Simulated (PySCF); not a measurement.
The PySCF input:
```python
from pyscf import gto, scf, dft, tdscf

mol = gto.Mole()
mol.atom = '''
    Ge    0.66414980   -0.23444849   -0.11534476
    C    -1.02603397    0.72240959   -0.13660217
    C    -2.06289268    0.41992095    0.62768879
    H     0.97554695   -0.80420693   -1.46232096
    H     0.63188073   -1.35020173    0.87528771
    H     1.79425346    0.67966910    0.23564313
    H    -1.10481185    1.55478471   -0.82604285
    H    -2.99185172    0.96973770    0.59511150
    H    -2.02425136   -0.40141430    1.32683419
'''
mol.basis = '6-31g'
mol.verbose = 4
mol.build()

mf = dft.RKS(mol)
mf.xc = 'm062x'
mf.kernel()
td = mf.TDA()
td.nstates = 5
td.kernel()
td.analyze()
```

### Question
What nuclear repulsion energy does M062X/6-31G, TDA run with PySCF give?

### Answer
173.9814 Eh

### Question
Give the HOMO energy at the level M062X/6-31G, TDA.

### Answer
-8.98 eV

### Question
What is the computed excitation energies found (M062X/6-31G, TDA)?

### Answer
7.04, 8.02, 8.54, 8.99, 9.02 eV

### Question
What dipole moment does M062X/6-31G, TDA give?

### Answer
0.62 D

### Question
Estimate the total energy that M062X/6-31G, TDA returns for this input.

### Answer
-2156.3621 Eh
